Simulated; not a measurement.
The nobelium ion No37+, configuration [Kr] 4d10 4f14 5s2 5p3. Method: Dirac Kohn-Sham, LB94 model potential, spin-unpolarised, spherical densities, finite nucleus; open shells fill j = l - 1/2 first; Fermi nuclear charge, rms radius 5.9 fm (estimated from 0.836 A^(1/3) + 0.57 fm); computed with a radial shooting solver on a logarithmic mesh with Libxc functionals. Some entries of the table are withheld. Estimate them.

orbital  occ.  eigenvalue (eV)  <r^2> (bohr^2)
1s1/2       2        -151181.4       0.0001924
2s1/2       2        -30449.29        0.002778
2p1/2       2        -29585.72        0.001855
2p3/2       4        -23049.98        0.003006
3s1/2       2        -8841.492         0.01805
3p1/2       2        -8430.373         0.01596
3p3/2       4        -6879.997         0.02190
3d3/2       4              (1)         0.01619
3d5/2       6              (2)         0.01774
4s1/2       2        -3238.690         0.08113
4p1/2       2        -3044.598         0.07942
4p3/2       4        -2612.594          0.1035
4d3/2       4        -2304.130             (3)
4d5/2       6        -2227.088             (4)
4f5/2       6        -1823.789         0.09205
4f7/2       8        -1801.397         0.09505
5s1/2       2        -1580.398          0.2875
5p1/2       2        -1493.498          0.2957
5p3/2       1        -1348.242          0.3624

Answer. 
(1) 3d3/2 eigenvalue (eV): -6228.048
(2) 3d5/2 eigenvalue (eV): -5934.064
(3) 4d3/2 <r^2> (bohr^2): 0.09918
(4) 4d5/2 <r^2> (bohr^2): 0.1061

Cost: the calculation behind this took 0.14 s (wall time) on one thread (processor not recorded).
